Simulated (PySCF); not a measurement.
How the method moves the HOMO and LUMO of `F/C=C(\F)C(F)=C(F)F`

Species: C4HF5.
SMILES with atom numbers: `[F:1]/[CH:2]=[C:3](\[F:4])[C:5]([F:6])=[C:7]([F:8])[F:9]` (hydrogens: H10 on C2)

Structure used (PBE0-D3(BJ)/def2-SVP), in Å, numbered top down from 1:
```
atom  x, y, z in Å
F1     2.933    0.202    0.631
C2     1.807    0.442   -0.016
C3     0.654   -0.132    0.353
F4     0.597   -0.963    1.385
C5    -0.599    0.109   -0.341
F6    -0.514    0.927   -1.393
C7    -1.801   -0.400   -0.033
F8    -2.030   -1.203    0.967
F9    -2.878   -0.132   -0.718
H10    1.883    1.129   -0.859
```

Basis pcSseg-1 throughout (PySCF), one geometry. Geometry: PBE0-D3(BJ)/def2-SVP, one conformer, isolated molecule.

Question: How do the orbital energies, the gap and the dipole change with the method?

Answer: 
```
   method                    kind  HOMO (eV)  LUMO (eV)  gap (eV)  μ (D)  SCF cycles
    B97-D                     GGA      -5.73      -1.85      3.88   0.98          16
     BP86                     GGA      -5.83      -2.00      3.84   0.97          15
      LDA                     LDA      -5.97      -2.18      3.79   1.00          16
     PBE0           global hybrid      -6.98      -1.11      5.87   1.08          14
BHandHLYP           global hybrid      -8.13      -0.17      7.96   1.21          13
CAM-B3LYP  range-separated hybrid      -8.27      -0.05      8.23   1.12          13
  LC-wPBE  range-separated hybrid      -9.50       1.07     10.57   1.12          14
```

The HOMO spans 3.77 eV, from B97-D down to LC-wPBE, and the gap runs from 3.79 eV (LDA) to 10.57 eV (LC-wPBE). Over the methods B97-D (0 %), BP86 (0 %), LDA (0 %), PBE0 (25 %), BHandHLYP (50 %), a straight line through the gap against the share of exact exchange rises by 0.82 eV for each 10 % (correlation coefficient 1.000). The dipole ranges from 0.97 D (BP86) to 1.21 D (BHandHLYP). This basis has no diffuse functions.

Wall times with 10 atoms in the input: BHandHLYP/pcSseg-1 NMR shielding, 14 s; PBE0/pcSseg-1 NMR shielding, 14 s; LDA/pcSseg-1 NMR shielding, 15 s; BP86/pcSseg-1 NMR shielding, 18 s; B97-D/pcSseg-1 NMR shielding, 19 s; CAM-B3LYP/pcSseg-1 NMR shielding, 19 s; LC-wPBE/pcSseg-1 NMR shielding, 23 s. They ran on one thread of Arm Neoverse V2. Each time covers all that its run computed. The hosts were shared with other jobs.
